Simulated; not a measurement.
Basis-set series for C$_{7}$H$_{14}$, SMILES `C=C(C)CC(C)C`. The species carries charge 0 and has multiplicity 1. Geometry: relaxed with PBE0-D4/def2-TZVP. It is one conformer, not always the lowest.

| functional | basis | functions | energy (Eh) | HOMO (eV) | LUMO (eV) |
| --- | --- | --- | --- | --- | --- |
| PBE0-D4 | def2-SVP | 168 | -274.63612 | -6.89 | 0.65 |
| PBE0-D4 | def2-QZVPP | 819 | -274.94679 | -6.96 | 0.29 |
| ωB97M-V | def2-SVP | 168 | -274.78859 | -9.14 | 2.78 |
| ωB97M-V | def2-QZVPP | 819 | -275.11865 | -9.20 | 1.79 |

(1) Give the rows for def2-TZVPP. (Best estimate.)

## Answers

(1) The program gave:
| functional | basis | functions | energy (Eh) | HOMO (eV) | LUMO (eV) |
| --- | --- | --- | --- | --- | --- |
| PBE0-D4 | def2-TZVPP | 413 | -274.93125 | -6.94 | 0.42 |
| ωB97M-V | def2-TZVPP | 413 | -275.10343 | -9.19 | 2.37 |

Positive LUMOs are unbound and depend on the basis.

Wall times of runs on this molecule (21 atoms): PBE0-D4/def2-SVP single point, 3.7 s on 2 threads; PBE0-D4/def2-TZVP relaxation, 35 s on one NVIDIA H100 GPU, with 2 threads. The processor was AMD EPYC 7R13. The hosts and some GPUs were shared, so the times are rough. The program was a development build.
